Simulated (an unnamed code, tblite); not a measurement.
Cost and result up the ladder for [W(OAc)(CO)5]- (C7H3O7W⁻) (18 atoms). Total charge -1; singlet. Geometry: PBE-D4/def2-SVP.

Cartesian coordinates in Å:
```
W -0.1245 -1.0823 -0.4832
O 0.7636 0.6532 0.5597
C 0.0824 1.7465 0.7036
C 0.8392 2.8376 1.4755
O -1.0718 1.9558 0.2965
H 0.2791 3.7907 1.4505
H 1.8542 2.9780 1.0523
H 0.9733 2.5198 2.5305
C -0.9011 -2.6599 -1.4199
O -1.3768 -3.5840 -1.9777
C 0.5750 -2.3465 0.9732
O 0.9570 -3.1207 1.7641
C -0.8720 0.1422 -1.9832
O -1.3147 0.7525 -2.8717
C 1.6204 -1.3777 -1.5212
O 2.5915 -1.6059 -2.1341
C -1.9200 -0.8301 0.5265
O -2.9551 -0.7692 1.0584
```

The unnamed code on 4 threads of Intel Xeon 6975P-C on a shared host; xTB runs through tblite. Times are rough, summed over both states, and most runs start from the orbitals of an earlier one. PBE0-D4/def2-SVP serves as the yardstick here, not as an exact answer. The other state is a doublet.

In the def2 sets W takes a core potential; there is no spin–orbit coupling. The xTB rows come from tblite. HOMO above LUMO, or a gap near zero within one spin, warns that the state may not be the lowest or that an electron is smeared out.

Raw xTB energies of ions are shifted by several eV.

```tsv
level	functions	wall time	vertical IE (eV)	difference from PBE0-D4/def2-SVP (eV)	remarks
GFN1-xTB	71	–	10.16	6.44	–
GFN2-xTB	68	–	8.46	4.74	–
PBE-D4/def2-SVP	243	18 s	3.61	-0.11	gap within one spin near zero (doublet)
PBE0-D4/def2-SVP	243	21 s	3.72	0.00	–
r2SCAN-D4/def2-SVP (with forces)	243	24 s	3.76	0.04	–
```
